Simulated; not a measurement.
Reactions of `C[CH2][Al]([NH2])[F]`.

Computed with an electronic-structure code on PBE0-D4/def2-TZVP structures; ΔE is electronic, products minus reactants. CCSD(T)/CBS is the MP2 limit (def2-TZVPP, def2-QZVPP) plus CCSD(T) − MP2 in def2-TZVPP, frozen cores. This one scheme is used for every species. Double bonds are as drawn, so ΔE can hold a change between cis and trans. Functionals use def2-TZVPP. B3LYP here is the variant with VWN-RPA as its local correlation; programs differ in this. For Br, Ga outer-core shells are correlated without core-valence functions, which leaves a few kJ/mol of doubt a bond. Scalar relativity is left out up to krypton. Each species was taken in one conformer, which may not be the lowest.

| reaction | CCSD(T)/CBS(def2) (kJ/mol) |
| --- | --- |
| `C[CH2][Al]([NH2])[F]` + `O/C=C/[SiH3]` → `C[CH2][Al]([OH])[F]` + `N/C=C/[SiH3]` | -63 |
| `C[CH2][Al]([NH2])[F]` + HBr → `[NH2][Al]([F])[Br]` + `CC` | ? |
| `C[CH2][Al]([NH2])[F]` + H–F → `[NH2][Al]([F])[F]` + `CC` | -190 |
| `C[CH2][Al]([NH2])[F]` + `OCB(O)O` → `C[CH2][Al]([NH2])[OH]` + `OB(O)CF` | 84 |
| `C[CH2][Al]([NH2])[F]` + `C[CH](C)[GaH2]` → `C[CH2][Al]([NH2])[CH](C)C` + `[F][GaH2]` | 96 |
| `C[CH2][Al]([NH2])[F]` + `NC1(F)O[SiH2]1` → `C[CH2][Al]([F])[F]` + `NC1(N)O[SiH2]1` | -96 |
| `C[CH2][Al]([NH2])[F]` + PH₃ → `[NH2][Al]([F])[PH2]` + `CC` | ? |
| `C[CH2][Al]([NH2])[F]` + `O[SiH3]` → `[NH2][Al]([F])[O][SiH3]` + `CC` | -169 |
| `C[CH2][Al]([NH2])[F]` + `[SiH3]OCS` → `[NH2][Al]([F])[O][SiH3]` + `CCCS` | -223 |
| `C[CH2][Al]([NH2])[F]` + `[F][Zn][Cl]` → `[NH2][Al]([F])[F]` + `C[CH2][Zn][Cl]` | ? |

Fill in the missing values. (Best estimate.)

Computed: `C[CH2][Al]([NH2])[F]` + HBr → `[NH2][Al]([F])[Br]` + `CC`: -171.8 kJ/mol; `C[CH2][Al]([NH2])[F]` + PH₃ → `[NH2][Al]([F])[PH2]` + `CC`: -58.9 kJ/mol; `C[CH2][Al]([NH2])[F]` + `[F][Zn][Cl]` → `[NH2][Al]([F])[F]` + `C[CH2][Zn][Cl]`: -107.3 kJ/mol.

Largest T1 diagnostic: 0.016, for `[F][Zn][Cl]`.

Wall-clock times of runs on species here (2 to 21 atoms): PBE0-D4/def2-TZVPP single point (26 runs), 0.15 to 31 s each on 2 to 4 threads, plus one NVIDIA H100 GPU for one of the runs; PBE0-D4/def2-TZVP vibrational analysis (22 runs), 1.2 s to 3.3 min each on 2 to 4 threads. They ran on various AMD EPYC, Arm Neoverse and Intel Xeon processors (where recorded). Some hosts and some GPUs were shared with other jobs. The program was a development build.
